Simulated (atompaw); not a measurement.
# Building the PAW (atompaw) potential for curium (Cm) (PBE, scalar-relativistic).

The input file (atompaw 4.2.0.5):

```
Cm 96
GGA-PBE scalarrelativistic loggrid 2001 logderivrange -2 5 176
7 7 6 5 0 0
7 1 0
6 2 1
5 3 7
0 0 0
c
c
c
c
c
c
v
c
c
c
c
c
v
c
c
c
v
c
c
2
3.00 2.60 2.70 2.90
y
0.6
n
y
0.25
n
y
0.95
n
custom polynom2 7 10 vanderbiltortho sinc
3 1 troulliermartins
3.00
3.00
3.00
3.00
3.00
3.00
PWSCFOUT
UPFDX 0.0125d0 UPFXMIN -7.d0 UPFZMESH 96.d0
END
```

Command:

```bash
atompaw < Cm.input > Cm.log
```

Output (summary file):

```
Completed calculations for Cm (AE)

 Exchange-correlation type: GGA, Perdew-Burke-Ernzerhof

 Radial integration grid is logarithmic
 r0 =   7.2470609E-05 h =   6.9571785E-03   n =      2001 rmax =   8.0000000E+01

 Scalar relativistic calculation

 AEatom converged in  40 iterations
   nz     =  96.00
   delta  =       1.883556670704E-15

 All Electron Orbital energies:
  n  l      occupancy      energy
  1  0      2.0000000E+00 -9.4802905E+03
  2  0      2.0000000E+00 -1.8021927E+03
  3  0      2.0000000E+00 -4.6143840E+02
  4  0      2.0000000E+00 -1.2071023E+02
  5  0      2.0000000E+00 -2.7512302E+01
  6  0      2.0000000E+00 -4.1197810E+00
  7  0      2.0000000E+00 -3.3271247E-01
  2  1      6.0000000E+00 -1.4717733E+03
  3  1      6.0000000E+00 -3.7073487E+02
  4  1      6.0000000E+00 -9.1163592E+01
  5  1      6.0000000E+00 -1.8190358E+01
  6  1      6.0000000E+00 -1.9072927E+00
  7  1      0.0000000E+00 -8.1756462E-02
  3  2      1.0000000E+01 -2.9766540E+02
  4  2      1.0000000E+01 -6.3372872E+01
  5  2      1.0000000E+01 -8.8965289E+00
  6  2      1.0000000E+00 -1.4749903E-01
  4  3      1.4000000E+01 -3.4567347E+01
  5  3      7.0000000E+00 -4.9976297E-01

 Total energy
   Total                    :   -62451.32675695211947

 ---
 Completed calculations for Cm (SC)

 Exchange-correlation type: GGA, Perdew-Burke-Ernzerhof

 Radial integration grid is logarithmic
 r0 =   7.2470609E-05 h =   6.9571785E-03   n =      2001 rmax =   8.0000000E+01

 Scalar relativistic calculation

 SCatom converged in   4 iterations
   nz     =  96.00
   delta  =       3.058115283099E-16

 Valence Electron Orbital energies:
  n  l      occupancy      energy
   7  0      2.0000000E+00 -3.3271247E-01
   7  1      0.0000000E+00 -8.1756462E-02
   6  2      1.0000000E+00 -1.4749903E-01

 Total energy
   Total                    :   -62451.32675695203943
   Valence                  :    -1021.13174789187406

 PAW parameters:
       lmax =            2
         rc =    3.0197452301138257
        irc =         1530
   rc_shape =    2.6092633575966686
    rc_vloc =    2.7016286236033760
    rc_core =    2.9165042513776771
   Vloc: Norm-conserving Troullier-Martins with l= 3;e=   1.0000E+00
   Projector type: improved polynomial pseudization + Vanderbilt ortho.
   Sinc^2 compensation charge shape zeroed at   2.6093E+00

 Number of basis functions     6
 No.   n  nodes  l      Energy         Cp coeff         Occ
  1    7    6    0   -0.3327125E+00  0.9985278E+03  0.2000000E+01
  2  999    7    0    0.6000000E+00  0.6829572E+02  0.0000000E+00
  3    7    5    1   -0.8175646E-01  0.2401670E+04  0.0000000E+00
  4  999    6    1    0.2500000E+00  0.1647021E+03  0.0000000E+00
  5    6    3    2   -0.1474990E+00  0.3754863E+02  0.1000000E+01
  6  999    4    2    0.9500000E+00  0.1474977E+01  0.0000000E+00

 Eigenvalues of overlap operator (in the basis of projectors):
    1        1.16090271E-01
    2        5.62982927E-01
    3        2.13430012E+00
    4        1.41619051E+04
    5        1.19914536E+06
    6        1.94677064E+06

 Orbital leakage outside PAW augmentation regions
   orb  is_core?  %out_of_sphere
   1 0    T           0.00
   2 0    T           0.00
   3 0    T          -0.00
   4 0    T           0.00
   5 0    T           0.00
   6 0    T           0.20
   7 0    F          71.25
   2 1    T           0.00
   3 1    T           0.00
   4 1    T           0.00
   5 1    T           0.00
   6 1    T           2.52
   7 1    F          94.70
   3 2    T          -0.00
   4 2    T           0.00
   5 2    T           0.00
   6 2    F          46.09
   4 3    T           0.00
   5 3    T           1.50

 Summary of PAW energies
   Total valence energy     :  -1021.13175245825698
   Smooth energy            :      4.30367829603537
   One center               :  -1025.43543075429238
   Smooth kinetic           :      1.10603983733672
   Vloc energy              :      0.32825920796884
   Smooth exch-corr         :     -3.55955854750003
   One-center xc            :  -1016.42617334227157
```

Note: ghost states, extra bound levels that the all-electron valence spectrum of the same l lacks: s at -83.9 eV, p at -30.8 eV. A true bound ghost makes a file unfit for plane-wave use.

The run took about 22 s on one core of a shared server CPU.
